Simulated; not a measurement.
Problem. The mean radii <r> (bohr) of the occupied orbitals of an atom or ion are listed with their occupations. Calculated with a radial shooting solver on a logarithmic mesh with Libxc functionals: Dirac Kohn-Sham, exchange-only PBE, spin-unpolarised, spherical densities, finite nucleus; Fermi nuclear charge, rms radius of each element as measured or else 0.836 A^(1/3) + 0.57 fm.

orbital  occ.      <r>
1s1/2       2  0.01552
2s1/2       2  0.06321
2p1/2       2  0.05152
2p3/2       2  0.06017

Name the element and its charge. Open shells, if any, fill j = l - 1/2 first.

Solution. Z = 84, polonium, charge +76: Po76+ in [He] 2s2 2p4. The 1s radius gives Z: for a bare nucleus <r> = (2 gamma + 1)/(2Z) with gamma = sqrt(1 - (Z/c)^2), 0.01536 bohr for Z = 84, and screening makes it slightly larger (0.01552 here). The occupations add up to 8, and the charge is Z minus that.

Timing: the run behind this took 0.03 s (wall time) on one thread (processor not recorded).
